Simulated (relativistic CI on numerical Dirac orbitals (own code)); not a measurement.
## K4+ to Fr4+: a trend down a group

Method of calculation: Dirac-Coulomb-Breit CI, orbitals from a KLI potential per configuration, model QED (radiative potential, 1s self-energy scaled to tabulated hydrogen-like ionisation energies), valence Slater integrals scaled by 0.85 (own radial code, finite nucleus).

Each species is treated in one configuration, given outside its closed core. Radial values are for the open shell of highest l, unscaled and averaged over j; ζ includes the Breit term. Labels give the leading LS character, summed over repeated terms.

```
 Ion  Configuration  Its lowest level  LS weight (%)  ⟨r⟩ (bohr)  ⟨r²⟩ (bohr²)       Next level  E (cm⁻¹)    g_J  g√(J(J+1))
 K4+            3p3           4S°_3/2            100       1.248         1.804          2D°_3/2     24560  2.001        3.87
Rb4+            4p3                 ?              ?           ?             ?                ?         ?      ?           ?
Cs4+            5p3           4S°_3/2             82       1.872         3.927          2D°_3/2     16507  1.855        3.59
Fr4+            6p3   J = 3/2 (mixed)             39        2.02         4.556  J = 3/2 (mixed)     38930  1.479        2.86
```

Fill in the row of Rb4+.

Its lowest level 4S°_3/2; LS weight (%) 97; ⟨r⟩ (bohr) 1.529; ⟨r²⟩ (bohr²) 2.65; Next level 2D°_3/2; E (cm⁻¹) 19643; g_J 1.979; g√(J(J+1)) 3.83.

Time and hardware: 4 timed runs behind this took 0.08 to 0.2 s of wall time each, on one thread (processor not recorded).
